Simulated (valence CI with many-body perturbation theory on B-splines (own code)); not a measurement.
## Valence orbitals of Fl LXXXI

Method: valence CI with perturbative core correlation (CI+MBPT): six valence electrons over a frozen Dirac-Fock core [Ar] 3d10, radial functions for each j: 9 s, 9 p, 8 d, 6 f, 3 g, 1 h, with the one-electron correlation potential Σ1, the two-electron term Σ2, the three-electron term Σ3, Breit, model QED; selected CI, second order for the rest, scaled by the run's own slope (own B-spline code, finite nucleus).

No measured spectrum was set against this ion. As an estimate, large intervals hold to a few tenths of a per cent, small ones and those within an open d or f shell to about a per cent. Among the levels kept, up to 720 cm⁻¹ of a level comes from second order outside the variational space, and about a tenth of that is noise between levels of different J, which matters for small intervals. The start configuration was taken from a lighter ion of the sequence.

These are the spectroscopic orbitals of the CI (the correlating ones are not listed), shaped by the core and the other valence electrons. h is the expectation value of the core's Dirac-Fock operator, without the valence repulsion; Σ1 is computed up to l = 3 at one energy for each symmetry, that of its lowest orbital but kept below the first core excitation, so for empty shells it is not the orbital's own correlation shift; Breit and QED include the response of the core, and the two lowest orbitals of each symmetry also the frequency dependence of Breit exchange, which makes a step in that column.

| Orbital | h (hartree) | Σ1 (cm⁻¹) | Breit (cm⁻¹) | QED (cm⁻¹) | ⟨r⟩ (bohr) |
| --- | --- | --- | --- | --- | --- |
| 4s1/2 | -317.83 | -20181 | 99628 | 68557 | 0.2054 |
| 5s1/2 | -190.27 | -7195 | 43787 | 31525 | 0.3460 |
| 6s1/2 | -126.51 | -3475 | 22580 | 16812 | 0.5247 |
| 7s1/2 | -90.135 | -1976 | 13357 | 10041 | 0.7399 |
| 4p1/2 | -310.05 | -22979 | 155234 | 17828 | 0.1995 |
| 5p1/2 | -186.45 | -8248 | 69207 | 8191 | 0.3425 |
| 6p1/2 | -124.38 | -4028 | 35379 | 4404 | 0.5231 |
| 7p1/2 | -88.839 | -2304 | 21065 | 2642 | 0.7402 |
| 4p3/2 | -269.56 | -14963 | 61356 | 17135 | 0.2323 |
| 5p3/2 | -167.14 | -6160 | 28914 | 8273 | 0.3845 |
| 6p3/2 | -113.7 | -3195 | 18990 | 4596 | 0.5741 |
| 7p3/2 | -82.324 | -1890 | 11583 | 2817 | 0.8004 |
| 4d3/2 | -258.61 | -19013 | 58984 | -872 | 0.2189 |
| 5d3/2 | -161.79 | -7515 | 28066 | -251 | 0.3750 |
| 6d3/2 | -110.71 | -3868 | 15616 | -94.3 | 0.5678 |
| 4d5/2 | -251.46 | -16414 | 38474 | 1847 | 0.2268 |
| 5d5/2 | -158.24 | -6453 | 17611 | 1042 | 0.3846 |
| 6d5/2 | -108.7 | -3320 | 9938 | 626 | 0.5792 |
| 4f5/2 | -240.55 | -17595 | 29438 | -2078 | 0.1999 |
| 5f5/2 | -153.28 | -5759 | 12409 | -977 | 0.3622 |
| 4f7/2 | -238.2 | -15586 | 14895 | -514 | 0.2034 |
| 5f7/2 | -152.01 | -5156 | 6371 | -198 | 0.3663 |
| 5g7/2 | -149.22 |  | 1784 | -303 | 0.3280 |
| 5g9/2 | -148.62 |  | 463 | 65.0 | 0.3302 |

Among the shells of the start configuration 4s2 4p4, Σ1 is largest in size for 4p1/2, where it is 0.034 % of h.

Lowest root of each symmetry, sizes in configuration state functions:

| J | Parity | Roots | Reference | Variational | Second order | Change by selected CI (cm⁻¹) | Change by second order (cm⁻¹) |
| --- | --- | --- | --- | --- | --- | --- | --- |
| 0 | even | 4 | 19 | 36605 | 549142 | -36807 | -9 |
| 1 | even | 4 | 37 | 59997 | 1746338 | -54055 | -157 |
| 2 | even | 8 | 56 | 59996 | 3042558 | -31468 | -172 |
| 3 | even | 4 | 45 | 59998 | 2826867 | -48342 | -453 |
| 4 | even | 5 | 35 | 60000 | 3068978 | -48116 | -457 |
| 5 | even | 2 | 15 | 53981 | 3571723 | -51628 | -128 |
| 0 | odd | 2 | 18 | 22905 | 444657 | -45085 | -16 |
| 1 | odd | 4 | 47 | 59998 | 1749262 | -46104 | -88 |
| 2 | odd | 6 | 62 | 59977 | 3347124 | -44973 | -326 |
| 3 | odd | 5 | 65 | 59925 | 4131755 | -46300 | -374 |
| 4 | odd | 4 | 56 | 59963 | 4066016 | -45133 | -339 |
| 5 | odd | 2 | 39 | 57075 | 3335126 | -52491 | -110 |

Time and hardware: the calculation behind this took 11 min on one thread of Intel Xeon at 2.3 GHz. The host was shared with other jobs, which can slow a run.
